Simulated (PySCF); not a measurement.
Isomers of C6H10O2. Method used: PySCF, TDDFT CAM-B3LYP/def2-SVPD, vertical, gas phase, core orbitals frozen in the response. Geometries: GFN2-xTB; one conformer of each isolated species. Triplets are in the Tamm–Dancoff approximation.

A. `O=C1CCC(O)CC1`
B. `CC(=O)C(C)C(C)=O`
C. `CO[C@@H]1CCC=CO1`
D. `C[C@@H]1CCCOC1=O`

Lowest singlet levels (six at most, fewer where fewer were computed) with oscillator strengths:

1. 6.19 eV (f 0.029); 6.63 eV (f 0.136); 7.18 eV (f 0.003); 7.33 eV (f 0.049); 7.51 eV (f 0.009); 7.82 eV (f 0.017); T1 4.32 eV
2. 5.60 eV (f 0.000); 7.61 eV (f 0.068); 7.75 eV (f 0.044); 7.94 eV (f 0.008); 8.28 eV (f 0.007); 8.35 eV (f 0.023); T1 5.10 eV
3. 4.37 eV (f 0.000); 6.93 eV (f 0.002); 7.02 eV (f 0.020); 7.53 eV (f 0.015); 7.70 eV (f 0.028); 7.75 eV (f 0.027); T1 3.81 eV
4. 4.22 eV (f 0.006); 4.47 eV (f 0.000); 6.59 eV (f 0.001); 7.13 eV (f 0.012); 7.16 eV (f 0.109); 7.52 eV (f 0.012); T1 3.65 eV

Task: Match each spectrum to its molecule.

Result: 1 = C, 2 = D, 3 = A, 4 = B.
- A: S1 at 4.37 eV, HOMO→LUMO (59%), HOMO→LUMO+1 (36%); Löwdin shares by element: HOMO oxygen 56% or more, carbon 33% or more; LUMO oxygen 27%, carbon 24% or more (atoms not listed hold the other 48%); HOMO -8.48 and LUMO 0.53 eV.
- B: S1 at 4.22 eV, HOMO→LUMO (82%), HOMO-1→LUMO+2 (13%); Löwdin shares by element: HOMO oxygen 57%, carbon 21% or more (atoms not listed hold the other 22%); LUMO carbon 39% or more, oxygen 37% (atoms not listed hold the other 24%); HOMO -8.81 and LUMO -0.23 eV.
- C: S1 at 6.19 eV, HOMO→LUMO (83%), HOMO→LUMO+1 (8%); Löwdin shares by element: HOMO carbon 62% or more, oxygen 25% or more; LUMO carbon 31% or more, hydrogen 8% or more (atoms not listed hold the other 61%); HOMO -7.82 and LUMO 1.30 eV.
- D: S1 at 5.60 eV, HOMO→LUMO (51%), HOMO→LUMO+1 (20%), HOMO→LUMO+3 (11%); Löwdin shares by element: HOMO oxygen 68%, carbon 20% or more; LUMO carbon 33% or more, oxygen 10% or more (atoms not listed hold the other 57%); HOMO -9.15 and LUMO 0.84 eV.
A and B have S1 within 0.15 eV of each other; their strongest listed levels stand at 7.70 eV (f 0.028) and 7.16 eV (f 0.109).

Time and hardware: 4 timed runs behind this (TDDFT CAM-B3LYP/def2-SVPD; inputs of 18 atoms) took 71 s to 1.7 min of wall time each, on one thread of Intel Xeon Platinum 8259CL (where recorded). Some hosts were shared with other jobs, which can slow a run.
